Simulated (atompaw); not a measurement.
# Varying the PAW (atompaw) potential for zirconium

Base potential:

atompaw 4.2.0.5 input, output lines left out:

```
Zr 40
GGA-PBE scalarrelativistic loggrid 1500 logderivrange -3 5 201
5 5 4 0 0 0
5 0 1.5
5 1 0
4 2 2
0 0 0
c
c
c
c
v
c
c
c
v
c
v
2
3.00 2.25 2.95 2.35
y
1.55
n
y
1
n
y
-0.15
n
custom rrkj gramschmidtortho sinc
bessel
3.00
3.00
3.00
3.00
1.85
1.85
```

All-electron outer shells of the reference configuration (PBE, scalar-relativistic, ld1.x):

```csv
shell,level (eV),outermost node (bohr),outermost maximum (bohr)
4p,-35.65,0.56,1.17
5s,-7.11,1.46,3.08
4d,-6.66,0.58,1.59
5p,-3.77,1.69,3.90
```

Cutoffs, loose and tight: the cutoffs (Ry, on a coarse ladder) from which the occupation-weighted sum of valence levels, in a spherical-Bessel basis at the reference potential, stays within 10 and 1 mRy of its value at 400 Ry. They see the waves, projectors and local potential, not the compensation charge or the core. A dash means not determined.

A true bound ghost makes a file unfit for plane-wave use even where its test errors are small: the radial tests pick states by their node count and pass the ghost by.

| change | outcome | cutoff, loose | cutoff, tight | bound ghosts |
| --- | --- | --- | --- | --- |
| base | generated | 25 Ry | 35 Ry | none |
| all radii scaled by about 0.75 (s 2.26, p 2.26, d 1.40 bohr); local potential bessel scheme, radius 2.22 bohr; augmentation sinc compensation charge, radius 1.70 bohr; PAW radius 2.26 bohr; waves and projectors: custom rrkj gramschmidtortho; core correction smooth core density matched at 1.76 bohr | failed: atompaw: The overlap operator has at least one negative eigenvalue! | – | – | – |
| all radii scaled by about 0.80 (s 2.40, p 2.40, d 1.48 bohr); local potential bessel scheme, radius 2.36 bohr; augmentation sinc compensation charge, radius 1.80 bohr; PAW radius 2.40 bohr; waves and projectors: custom rrkj gramschmidtortho; core correction smooth core density matched at 1.88 bohr | failed: atompaw: The overlap operator has at least one negative eigenvalue! | – | – | – |
| all radii scaled by about 0.89 (s 2.66, p 2.66, d 1.64 bohr); local potential bessel scheme, radius 2.60 bohr; augmentation sinc compensation charge, radius 2.00 bohr; PAW radius 2.66 bohr; waves and projectors: custom rrkj gramschmidtortho; core correction smooth core density matched at 2.08 bohr | generated | 30 Ry | 40 Ry | p |
| all radii scaled by about 0.95 (s 2.84, p 2.84, d 1.76 bohr); local potential bessel scheme, radius 2.80 bohr; augmentation sinc compensation charge, radius 2.12 bohr; PAW radius 2.84 bohr; waves and projectors: custom rrkj gramschmidtortho; core correction smooth core density matched at 2.22 bohr | generated | 30 Ry | 35 Ry | p |
| all radii scaled by about 1.07 (s 3.22, p 3.22, d 1.98 bohr); local potential bessel scheme, radius 3.16 bohr; augmentation sinc compensation charge, radius 2.42 bohr; PAW radius 3.22 bohr; waves and projectors: custom rrkj gramschmidtortho; core correction smooth core density matched at 2.52 bohr | generated | 21 Ry | 30 Ry | none |
| all radii scaled by about 1.15 (s 3.44, p 3.44, d 2.12 bohr); local potential bessel scheme, radius 3.38 bohr; augmentation sinc compensation charge, radius 2.58 bohr; PAW radius 3.44 bohr; waves and projectors: custom rrkj gramschmidtortho; core correction smooth core density matched at 2.70 bohr | generated | 18 Ry | 25 Ry | none |
| all radii scaled by about 1.23 (s 3.70, p 3.70, d 2.28 bohr); local potential bessel scheme, radius 3.64 bohr; augmentation sinc compensation charge, radius 2.78 bohr; PAW radius 3.70 bohr; waves and projectors: custom rrkj gramschmidtortho; core correction smooth core density matched at 2.90 bohr | generated | 18 Ry | 21 Ry | none |
| all radii scaled by about 1.28 (s 3.84, p 3.84, d 2.38 bohr); local potential bessel scheme, radius 3.78 bohr; augmentation sinc compensation charge, radius 2.88 bohr; PAW radius 3.84 bohr; waves and projectors: custom rrkj gramschmidtortho; core correction smooth core density matched at 3.02 bohr | generated | 15 Ry | 18 Ry | none |

Reading the sweep of the scale of all radii (base = 1) (base included, trends over the rows without a ghost): The loose cutoff falls from 25 Ry at 1 to 15 Ry at 1.28. A larger radius leaves more room for a smooth pseudo-wave, so fewer plane waves are needed; a smaller one forces it to follow the all-electron wave where it bends sharply. Bound ghosts are found at 0.89, 0.95. The generation fails at 0.75, 0.8.

Run times: 9 timed runs behind this (2 unconverged or failed) lasted 2.8 to 4.8 s of wall time each (median 3 s), on one thread (processor not recorded).
